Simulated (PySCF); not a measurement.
Ga(Cl)3(NH3) cation (Cl3GaH3N), SMILES N.[Cl][Ga]([Cl])[Cl] (of its parts, which are bonded in the computed structure), charge +1, multiplicity 2.

Geometry optimised at PBE0-D3(BJ)/def2-SVP. The multiplicity is an assumed one; no other spin state was optimised. The isomer is the one that the SMILES or the coordinates give; other isomers of the formula were not compared.

Calculation: TDA-PBE/def2-SVPD run with PySCF.

Vertical excitations. Isolated molecule, no solvent.

```json
[
 {"state": "root 1", "energy (eV)": "0.65", "λ (nm)": "1902", "f": "0.000", "main pairs": "β HOMO−1→LUMO 100 %"},
 {"state": "root 2", "energy (eV)": "0.66", "λ (nm)": "1890", "f": "0.000", "main pairs": "β HOMO→LUMO 100 %"},
 {"state": "root 3", "energy (eV)": "1.10", "λ (nm)": "1123", "f": "0.000", "main pairs": "β HOMO−2→LUMO 100 %"},
 {"state": "root 4", "energy (eV)": "1.66", "λ (nm)": "745", "f": "0.000", "main pairs": "β HOMO−3→LUMO 99 %"},
 {"state": "root 5", "energy (eV)": "2.38", "λ (nm)": "521", "f": "0.000", "main pairs": "β HOMO−5→LUMO 100 %"},
 {"state": "root 6", "energy (eV)": "2.47", "λ (nm)": "502", "f": "0.010", "main pairs": "β HOMO−4→LUMO 69 %, β HOMO−6→LUMO 28 %"},
 {"state": "root 7", "energy (eV)": "3.26", "λ (nm)": "380", "f": "0.026", "main pairs": "β HOMO−6→LUMO 55 %, β HOMO−7→LUMO 31 %, β HOMO−4→LUMO 12 %"},
 {"state": "root 8", "energy (eV)": "4.35", "λ (nm)": "285", "f": "0.139", "main pairs": "β HOMO−7→LUMO 61 %, β HOMO−6→LUMO 13 %, β HOMO−4→LUMO 11 %"},
 {"state": "root 9", "energy (eV)": "5.12", "λ (nm)": "242", "f": "0.000", "main pairs": "α HOMO→LUMO 58 %, β HOMO−1→LUMO+1 41 %"},
 {"state": "root 10", "energy (eV)": "5.13", "λ (nm)": "242", "f": "0.000", "main pairs": "α HOMO−1→LUMO 55 %, β HOMO→LUMO+1 45 %"}
]
```
Unrestricted roots are not spin-pure.
